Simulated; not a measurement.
Values are calculated unless marked as measured or tabulated.
All-electron atom: Lr XXII in [Hg] 5f2 (the NIST ground configuration). Code: a radial shooting solver on a logarithmic mesh with Libxc functionals. Model: non-relativistic Kohn-Sham, PBE, spin-polarised, spherical densities, point nucleus; open shells are filled with parallel spins first (spin-orbit coupling, left out, can overturn this in heavy ions); relativity is left out, which matters for an element this heavy.

Unscreened Slater integrals over Kohn-Sham orbitals (eV). They are taken over the spin-up orbitals.

\begin{tabular}{lr}
integral & value \\ \hline
F0(6s,6s) & 22.413 \\
F0(6s,5f) & 25.803 \\
G3(6s,5f) & 3.8861 \\
F0(6s,5d) & 26.336 \\
G2(6s,5d) & 2.9789 \\
F0(6s,5p) & 26.597 \\
G1(6s,5p) & 2.4573 \\
F0(5f,5f) & 34.035 \\
F2(5f,5f) & 17.787 \\
F4(5f,5f) & 12.091 \\
F6(5f,5f) & 9.0908 \\
F0(5f,5d) & 35.478 \\
F2(5f,5d) & 18.547 \\
F4(5f,5d) & 12.639 \\
G1(5f,5d) & 23.022 \\
G3(5f,5d) & 14.759 \\
G5(5f,5d) & 10.758 \\
F0(5f,5p) & 36.221 \\
F2(5f,5p) & 18.880 \\
G2(5f,5p) & 17.833 \\
G4(5f,5p) & 12.458 \\
F0(5d,5d) & 37.194 \\
F2(5d,5d) & 19.818 \\
F4(5d,5d) & 13.688 \\
F0(5d,5p) & 38.062 \\
F2(5d,5p) & 20.367 \\
G1(5d,5p) & 25.864 \\
G3(5d,5p) & 16.546 \\
F0(5p,5p) & 39.021 \\
F2(5p,5p) & 21.106 \\
\end{tabular}

Derived for the open shells (J is the average intra-shell exchange parameter used in DFT+U). 5f: F4/F2 = 0.680, F6/F2 = 0.511, J = (286 F2 + 195 F4 + 250 F6)/6435 = 1.510 eV.

The run behind this took 0.24 s on one thread (processor not recorded).
